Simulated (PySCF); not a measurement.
Predicted microwave data (PySCF 2.14.0, PBE0-D3(BJ)/def2-SVP geometry optimisation, gas phase) for one isomer of C4H13NSi:

```
Rotational constants : A = 4451, B = 1533, C = 1304 MHz
Dipole components    : |μa| = 0.31 D, |μb| = 0.35 D, |μc| = 0.45 D
Inertial defect      : -55.74 u·Å²
κ                    : -0.85
```

Question: Which structure is it? (One computed conformer of each.)
A. SiH3(NEt2) (`[H][Si]([H])([H])N(CC)CC`)
B. SiHMe2(NHEt), `CCN[SiH](C)C`
C. SiMe3(NHMe) (`CN[Si](C)(C)C`)
D. `[CH3:1][CH2:2][CH2:3][N:4]([CH3:5])[SiH3:6]` with C1–C2–C3–N4 -59°, C2–C3–N4–C5 -71°
E. SiHMe2(NMe2) (`[H][Si](C)(C)N(C)C`)
F. `[H][Si]([H])([H])NC(C)(C)C` (SiH3(NHtBu))

Answer: B. It is [H][Si](C)(C)NCC, an asymmetric top, point group C1. The candidates at the same level (rigid rotor, commonest isotopes):

```csv
SMILES,A (MHz),B (MHz),C (MHz),μa (D),μb (D),μc (D),Δ (u·Å²),point group,rotor
CCCN(C)[SiH3],3947,1733,1477,0.69,0.70,0.10,-77.46,C1,asymmetric top
CN[Si](C)(C)C,3044,1938,1905,0.26,0.28,0.40,-161.66,–,–
[H][Si](C)(C)N(C)C,3472,2033,1642,0.08,0.18,0.68,-86.36,C1,asymmetric top
[H][Si]([H])([H])NC(C)(C)C,4286,1686,1678,1.22,0.58,0.04,-116.57,–,–
[H][Si]([H])([H])N(CC)CC,2623,2407,1442,0.62,0.89,0.08,-52.13,C1,asymmetric top
[H][Si](C)(C)NCC,4451,1533,1304,0.31,0.35,0.45,-55.74,C1,asymmetric top
```

`CCCN(C)[SiH3]` has C 13 % too high; `[H][Si]([H])([H])NC(C)(C)C` has C 29 % too high; `CN[Si](C)(C)C` has C 46 % too high; `[H][Si](C)(C)N(C)C` has B 33 % too high; `[H][Si]([H])([H])N(CC)CC` has B 57 % too high. No structure here is proved a minimum.

Timing: 6 timed runs behind this (PBE0-D3(BJ)/def2-SVP geometry optimisation; inputs of 19 atoms) needed 33 s to 3.5 min of wall time each (median 89 s), on one thread of various AMD EPYC, Arm Neoverse and Intel Xeon processors (where recorded). Some hosts were shared with other jobs, which can slow a run.
